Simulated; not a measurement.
All-electron atom: U47+ in [Kr] 4d9. Method: Dirac Kohn-Sham, BLYP, spin-unpolarised, spherical densities, finite nucleus; open shells fill j = l - 1/2 first; Fermi nuclear charge, rms radius 5.8571 fm; computed with a radial shooting solver on a logarithmic mesh with Libxc functionals.

Unscreened Slater integrals over Kohn-Sham orbitals (cm^-1). Large and small components are both included.

| integral | value |
|---|---|
| F0(4d5/2,4d5/2) | 615950 |
| F2(4d5/2,4d5/2) | 312740 |
| F4(4d5/2,4d5/2) | 212980 |
| F0(4d5/2,4d3/2) | 623360 |
| F2(4d5/2,4d3/2) | 315570 |
| G2(4d5/2,4d3/2) | 312860 |
| G4(4d5/2,4d3/2) | 213170 |
| F0(4d5/2,4p3/2) | 610660 |
| F2(4d5/2,4p3/2) | 310780 |
| G1(4d5/2,4p3/2) | 381880 |
| G3(4d5/2,4p3/2) | 245730 |
| F0(4d5/2,4p1/2) | 637970 |
| G3(4d5/2,4p1/2) | 256830 |
| F0(4d3/2,4d3/2) | 631180 |
| F2(4d3/2,4d3/2) | 319130 |
| F0(4d3/2,4p3/2) | 617740 |
| F2(4d3/2,4p3/2) | 312750 |
| G1(4d3/2,4p3/2) | 377710 |
| G3(4d3/2,4p3/2) | 244010 |
| F0(4d3/2,4p1/2) | 646490 |
| G1(4d3/2,4p1/2) | 414300 |
| F0(4p3/2,4p3/2) | 607490 |
| F2(4p3/2,4p3/2) | 314220 |
| F0(4p3/2,4p1/2) | 633480 |
| G2(4p3/2,4p1/2) | 309600 |
| F0(4p1/2,4p1/2) | 665230 |

Cost: the calculation behind this took 0.09 s on one thread (processor not recorded).
